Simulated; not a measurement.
Coulomb parameter of the 6d shell of neutral darmstadtium in the model configuration [Rn] 5f14 6d9 7s1, as a second difference U = [E(n + 0.5) + E(n - 0.5) - 2 E(n)] / (0.5)^2 with all orbitals relaxed. "Bare": the charge of the atom changes with n. "Screened": the 7s shell takes up the change at fixed total charge, which measures U(6d,6d) + U(7s,7s) - 2 U(6d,7s). Method: Dirac Kohn-Sham, PBE, spin-unpolarised, spherical densities, point nucleus; open shells are shared between the two j in proportion to 2j + 1; computed with a radial shooting solver on a logarithmic mesh with Libxc functionals. Estimate both.

Answer. U(bare) = 8.527 eV, U(screened by 7s) = 0.358 eV. The step up makes a negative ion, whose loosely bound charge lowers the bare value.

Time and hardware: 5 timed runs behind this took 0.33 to 0.34 s of wall time each (median 0.33 s), on one thread (processor not recorded).
